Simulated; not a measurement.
Fm75+, configuration [Ar] 3d7.

Method: Dirac Kohn-Sham, PBEsol, spin-unpolarised, spherical densities, point nucleus; open shells are shared between the two j in proportion to 2j + 1; computed with a radial shooting solver on a logarithmic mesh with Libxc functionals.

Energy parts (eV):
part                       energy
total                  -784981.47
kinetic                1056617.03
electron-nucleus      -1927944.66
Hartree                  95327.93
exchange-correlation     -8981.77

Orbitals (lengths in bohr, moments of r in powers of bohr; <r^-3> diverges for s and p1/2; r(max) is where P^2 peaks):
orbital  occ.  eigenvalue (eV)  <r^-3>      <r>    r(max)
1s1/2       2        -148357.5       -  0.01196  0.006887
2s1/2       2        -33180.75       -  0.04918   0.04236
2p1/2       2        -32294.75       -  0.03933   0.02943
2p3/2       4        -26390.12   48560  0.05059   0.03943
3s1/2       2        -12351.98       -   0.1254    0.1184
3p1/2       2        -11983.42       -   0.1168    0.1088
3p3/2       4        -10486.31   13630   0.1350    0.1273
3d3/2     2.8        -9979.565    2471   0.1152   0.09651
3d5/2     4.2        -9681.730    1807   0.1204    0.1013

The highest occupied level is 3d5/2 at -9681.7 eV. Summed over all electrons, <r^2> = 0.2894 bohr^2, which gives a Langevin (diamagnetic) susceptibility term of -0.229 x 10^-6 cm^3/mol.

Cost: the calculation behind this took 0.08 s (wall time) on one thread (processor not recorded).
